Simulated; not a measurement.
All-electron atom: Bh1.25+ in [Rn] 5f14 7s2 6d(up 3.75, down 0) (fractional occupations, a model configuration). All-electron calculation, scalar-relativistic Kohn-Sham, PBEsol, spin-polarised, spherical densities, point nucleus. Program: a radial shooting solver on a logarithmic mesh with Libxc functionals.

Unscreened Slater integrals over Kohn-Sham orbitals (eV). They are taken over the spin-up orbitals.

\begin{tabular}{lr}
integral & value \\ \hline
F0(6d,6d) & 12.299 \\
F2(6d,6d) & 6.5121 \\
F4(6d,6d) & 4.3308 \\
F0(6d,7s) & 10.423 \\
G2(6d,7s) & 3.9536 \\
F0(6d,5f) & 15.470 \\
F2(6d,5f) & 4.4791 \\
F4(6d,5f) & 2.2183 \\
G1(6d,5f) & 1.7465 \\
G3(6d,5f) & 1.4737 \\
G5(6d,5f) & 1.1600 \\
F0(6d,6p) & 14.357 \\
F2(6d,6p) & 6.8402 \\
G1(6d,6p) & 7.5084 \\
G3(6d,6p) & 4.7093 \\
F0(7s,7s) & 9.4182 \\
F0(7s,5f) & 11.960 \\
G3(7s,5f) & 0.56917 \\
F0(7s,6p) & 11.385 \\
G1(7s,6p) & 1.3641 \\
F0(5f,5f) & 29.600 \\
F2(5f,5f) & 14.935 \\
F4(5f,5f) & 9.8799 \\
F6(5f,5f) & 7.3091 \\
F0(5f,6p) & 21.489 \\
F2(5f,6p) & 8.8316 \\
G2(5f,6p) & 4.7321 \\
G4(5f,6p) & 3.6606 \\
F0(6p,6p) & 18.421 \\
F2(6p,6p) & 10.092 \\
\end{tabular}

Derived for the open shells (J is the average intra-shell exchange parameter used in DFT+U). 6d: Racah B = F2/49 - 5 F4/441 = 0.08380 eV, C = 35 F4/441 = 0.3437 eV, C/B = 4.10, F4/F2 = 0.665, J = (F2 + F4)/14 = 0.7745 eV.

Run time: the run behind this took 0.52 s (wall time) on one thread (processor not recorded).
